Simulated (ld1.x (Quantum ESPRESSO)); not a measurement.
**Building the TM semilocal potential for zinc (PBE, scalar-relativistic).**

ld1.x (Quantum ESPRESSO) 7.5 was run on this input:

```
&input
   title='Zn', zed=30., rel=1, dft='PBE', iswitch=3,
   config='[Ar] 3d9 4s0 4p0 4f-2',
   nld=4, rlderiv=1.85, eminld=-6.0, emaxld=5.0, deld=0.02
 /
 &inputp
   pseudotype=1, tm=.true., lloc=0,
   nlcc=.true.,
   file_pseudopw='Zn.pp', file_wfcaegen='ae.wfc', file_wfcncgen='nc.wfc'
 /
4
4P  2  1   0.00   0.00  1.70  1.70  0.0
3D  3  2   9.00   0.00  1.45  1.45  0.0
4F  4  3  -2.00   0.05  1.30  1.30  0.0
4S  1  0   0.00   0.00  1.40  1.40  0.0
 &test
   configts(1)='3d9 4s0 4p0'
 /
```

Command:

```bash
ld1.x < Zn.in > Zn.out
```

The program printed (shortened: banner, matrices, multipoles, cross overlaps and the repeated all-electron block are left out):

```
Program LD1 v.7.5
     --------------------------- All-electron run ----------------------------

     Zn
     scalar relativistic calculation

     atomic number is 30.00
     dft =PBE   lsd =0 sic =0 latt =0  beta=0.20 tr2=1.0E-14
     Exchange-correlation= PBE
                           (   1   4   3   4   0   0   0)
     mesh =1201 r(mesh) =  99.36527 a.u. xmin = -7.00 dx = 0.01250
     1 Ry =  13.60569312 eV, c = 137.03599908

     n l     nl                  e(Ry)          e(Ha)          e(eV)
     1 0     1S 1( 2.00)      -703.2577      -351.6288     -9568.3079
     2 0     2S 1( 2.00)       -88.2655       -44.1327     -1200.9130
     2 1     2P 1( 6.00)       -76.9237       -38.4619     -1046.6005
     3 0     3S 1( 2.00)       -12.5741        -6.2870      -171.0791
     3 1     3P 1( 6.00)        -9.1921        -4.5960      -125.0644
     3 2     3D 1( 9.00)        -3.7277        -1.8639       -50.7182
     4 0     4S 1( 0.00)        -2.6136        -1.3068       -35.5600
     4 1     4P 1( 0.00)        -1.9583        -0.9791       -26.6437

     final scf error:  6.4E-15 reached in  25 iterations

     Etot =   -3586.979404 Ry,   -1793.489702 Ha,  -48803.341013 eV

     Ekin =    3644.288860 Ry,    1822.144430 Ha,   49583.075878 eV
     Encl =   -8561.211689 Ry,   -4280.605845 Ha, -116481.219004 eV
     Eh   =    1470.717341 Ry,     735.358671 Ha,   20010.128819 eV
     Exc  =    -140.773916 Ry,     -70.386958 Ha,   -1915.326706 eV

     normalization and overlap integrals

     s(1S/1S) =  1.000000  <r> =   0.0503  <r2> =    0.0034  r(max) =   0.0329
     s(2S/2S) =  1.000000  <r> =   0.2262  <r2> =    0.0604  r(max) =   0.1894
     s(2P/2P) =  1.000000  <r> =   0.1983  <r2> =    0.0482  r(max) =   0.1513
     s(3S/3S) =  1.000000  <r> =   0.6776  <r2> =    0.5298  r(max) =   0.5908
     s(3P/3P) =  1.000000  <r> =   0.7064  <r2> =    0.5876  r(max) =   0.5908
     s(3D/3D) =  1.000000  <r> =   0.8202  <r2> =    0.8595  r(max) =   0.5620
     s(4S/4S) =  1.000000  <r> =   2.0092  <r2> =    4.5609  r(max) =   1.7750
     s(4P/4P) =  1.000000  <r> =   2.3297  <r2> =    6.1537  r(max) =   2.0366

     ------------------------ End of All-electron run ------------------------

     --------------------- Generating NC pseudopotential ---------------------

      Generating local pot.: lloc=0, matching radius rcloc =   1.4000

      Computing core charge for nlcc:

       r > 0.33 : true rho core
       r < 0.33 : rho core = a sin(br)/r    a=  58.04  b=   7.22

      Integrated core pseudo-charge :  11.00

      Wfc   4P  rcut= 1.688  Using Troullier-Martins method

      Wfc   3D  rcut= 1.453  Using Troullier-Martins method

      Wfc   4F  rcut= 1.315  Using Troullier-Martins method

     ------------------- End of pseudopotential generation -------------------

     Computing logarithmic derivative in   1.85442
     Computing logarithmic derivative in   1.85442
     Computing the partial wave expansion
       no projector for channel:   0
     R is outside the sphere for l=    1 j= 0.00
     R is outside the sphere for l=    2 j= 0.00
     R is outside the sphere for l=    3 j= 0.00

     ---------------------- Testing the pseudopotential ----------------------

     Zn
     scalar relativistic calculation

     atomic number is 30.00   valence charge is 12.00
     dft =PBE   lsd =0 sic =0 latt =0  beta=0.20 tr2=1.0E-14
     mesh =1201 r(mesh) =  99.36527 xmin = -7.00 dx = 0.01250

     n l     nl             e AE (Ry)        e PS (Ry)    De AE-PS (Ry)
     3 2     3D   1( 9.00)       -3.72772       -3.72772        0.00001
     1 0     4S   1( 0.00)       -2.61361       -2.61361       -0.00000
     2 1     4P   1( 0.00)       -1.95828       -1.95827       -0.00001

     eps = 6.9E-15  iter =  5

     Etot =   -3586.979404 Ry,   -1793.489702 Ha,  -48803.341013 eV
     Etotps =  -145.351456 Ry,     -72.675728 Ha,   -1977.607307 eV

     Ekin =     152.815610 Ry,      76.407805 Ha,    2079.162289 eV
     Encl =    -159.017080 Ry,     -79.508540 Ha,   -2163.537590 eV
     Ehrt =      85.135409 Ry,      42.567705 Ha,    1158.326249 eV
     Ecxc =     -51.761020 Ry,     -25.880510 Ha,    -704.244548 eV
     (Ecc =     -28.942882 Ry,     -14.471441 Ha,    -393.787968 eV)
     Epseu=    -172.524375 Ry,     -86.262188 Ha,   -2347.313706 eV

     ---------------------- End of pseudopotential test ----------------------
```

Generation and configuration tests took about 1.9 s on one core of a shared server CPU.

Transferability test of the new file with ld1.x, input:

```
&input
   title='Zn', zed=30., rel=1, dft='PBE', iswitch=2,
   config='[Ar] 3d9 4s0 4p0 4f-2'
 /
 &test
   file_pseudo='Zn.pp', nconf=8,
   configts(1)='3d9 4s0 4p0',
   configts(2)='3d10 4s2 4p0',
   configts(3)='3d10 4s1 4p0',
   configts(4)='3d10 4s0 4p0',
   configts(5)='3d10 4s1 4p1',
   configts(6)='3d8 4s0 4p0',
   configts(7)='3d9 4s2 4p1',
   configts(8)='3d10 4s1.5 4p0'
 /
```

```bash
ld1.x < Zn.test.in > Zn.test.out
```

Pseudopotential blocks of its output, shortened (energy terms left out):

```
     ---------------------- Testing the pseudopotential ----------------------

     n l     nl             e AE (Ry)        e PS (Ry)    De AE-PS (Ry)
     3 2     3D   1( 9.00)       -3.72772       -3.72772        0.00001
     1 0     4S   1( 0.00)       -2.61361       -2.61361       -0.00000
     2 1     4P   1( 0.00)       -1.95828       -1.95827       -0.00001

     eps = 1.0E-14  iter = 27

     Etot =   -3586.979404 Ry,   -1793.489702 Ha,  -48803.341013 eV
     Etotps =  -145.351457 Ry,     -72.675729 Ha,   -1977.607324 eV

     ---------------------- End of pseudopotential test ----------------------

          ---------------------- Testing the pseudopotential ----------------------

     n l     nl             e AE (Ry)        e PS (Ry)    De AE-PS (Ry)
     3 2     3D   1(10.00)       -0.74529       -0.72323       -0.02206  !
     1 0     4S   1( 2.00)       -0.43941       -0.44364        0.00423
     2 1     4P   1( 0.00)       -0.08200       -0.08478        0.00278

     eps = 1.3E-15  iter = 32

     Etot =   -3592.040867 Ry,   -1796.020433 Ha,  -48872.205716 eV
     Etotps =  -150.402933 Ry,     -75.201466 Ha,   -2046.336149 eV
     dEtot_ae =      -5.061462 Ry
     dEtot_ps =      -5.051475 Ry,   Delta E=      -0.009987 Ry

     ---------------------- End of pseudopotential test ----------------------

          ---------------------- Testing the pseudopotential ----------------------

     n l     nl             e AE (Ry)        e PS (Ry)    De AE-PS (Ry)
     3 2     3D   1(10.00)       -1.45234       -1.42535       -0.02699  !
     1 0     4S   1( 1.00)       -1.02881       -1.03370        0.00489
     2 1     4P   1( 0.00)       -0.57164       -0.57717        0.00553  !

     eps = 6.2E-15  iter = 22

     Etot =   -3591.314101 Ry,   -1795.657050 Ha,  -48862.317563 eV
     Etotps =  -149.671372 Ry,     -74.835686 Ha,   -2036.382763 eV
     dEtot_ae =      -4.334696 Ry
     dEtot_ps =      -4.319915 Ry,   Delta E=      -0.014781 Ry

     ---------------------- End of pseudopotential test ----------------------

          ---------------------- Testing the pseudopotential ----------------------

     n l     nl             e AE (Ry)        e PS (Ry)    De AE-PS (Ry)
     3 2     3D   1(10.00)       -2.26787       -2.23331       -0.03457  !
     1 0     4S   1( 0.00)       -1.69262       -1.69639        0.00377
     2 1     4P   1( 0.00)       -1.15083       -1.15743        0.00660  !

     eps = 4.4E-15  iter = 22

     Etot =   -3589.958585 Ry,   -1794.979293 Ha,  -48843.874834 eV
     Etotps =  -148.311327 Ry,     -74.155663 Ha,   -2017.878399 eV
     dEtot_ae =      -2.979181 Ry
     dEtot_ps =      -2.959869 Ry,   Delta E=      -0.019311 Ry

     ---------------------- End of pseudopotential test ----------------------

          ---------------------- Testing the pseudopotential ----------------------

     n l     nl             e AE (Ry)        e PS (Ry)    De AE-PS (Ry)
     3 2     3D   1(10.00)       -0.90727       -0.88066       -0.02661  !
     1 0     4S   1( 1.00)       -0.54398       -0.54632        0.00234
     2 1     4P   1( 1.00)       -0.15440       -0.15645        0.00206

     eps = 6.2E-15  iter = 22

     Etot =   -3591.667036 Ry,   -1795.833518 Ha,  -48867.119490 eV
     Etotps =  -150.028217 Ry,     -75.014108 Ha,   -2041.237877 eV
     dEtot_ae =      -4.687632 Ry
     dEtot_ps =      -4.676759 Ry,   Delta E=      -0.010872 Ry

     ---------------------- End of pseudopotential test ----------------------

          ---------------------- Testing the pseudopotential ----------------------

     n l     nl             e AE (Ry)        e PS (Ry)    De AE-PS (Ry)
     3 2     3D   1( 8.00)       -5.39104       -5.44411        0.05307  !
     1 0     4S   1( 0.00)       -3.64200       -3.65402        0.01202  !
     2 1     4P   1( 0.00)       -2.88474       -2.88442       -0.00032

     eps = 2.0E-15  iter = 16

     Etot =   -3582.436132 Ry,   -1791.218066 Ha,  -48741.526649 eV
     Etotps =  -140.781954 Ry,     -70.390977 Ha,   -1915.436063 eV
     dEtot_ae =       4.543272 Ry
     dEtot_ps =       4.569503 Ry,   Delta E=      -0.026231 Ry

     ---------------------- End of pseudopotential test ----------------------

          ---------------------- Testing the pseudopotential ----------------------

     n l     nl             e AE (Ry)        e PS (Ry)    De AE-PS (Ry)
     3 2     3D   1( 9.00)       -1.33743       -1.34625        0.00882  !
     1 0     4S   1( 2.00)       -0.63629       -0.63687        0.00058
     2 1     4P   1( 1.00)       -0.19071       -0.19146        0.00075

     eps = 3.5E-15  iter = 25

     Etot =   -3591.140966 Ry,   -1795.570483 Ha,  -48859.961944 eV
     Etotps =  -149.513708 Ry,     -74.756854 Ha,   -2034.237627 eV
     dEtot_ae =      -4.161562 Ry
     dEtot_ps =      -4.162250 Ry,   Delta E=       0.000689 Ry

     ---------------------- End of pseudopotential test ----------------------

          ---------------------- Testing the pseudopotential ----------------------

     n l     nl             e AE (Ry)        e PS (Ry)    De AE-PS (Ry)
     3 2     3D   1(10.00)       -1.08333       -1.05927       -0.02407  !
     1 0     4S   1( 1.50)       -0.72323       -0.72803        0.00480
     2 1     4P   1( 0.00)       -0.31180       -0.31625        0.00446

     eps = 6.8E-15  iter = 24

     Etot =   -3591.751244 Ry,   -1795.875622 Ha,  -48868.265197 eV
     Etotps =  -150.111001 Ry,     -75.055500 Ha,   -2042.364208 eV
     dEtot_ae =      -4.771840 Ry
     dEtot_ps =      -4.759543 Ry,   Delta E=      -0.012296 Ry

     ---------------------- End of pseudopotential test ----------------------
```
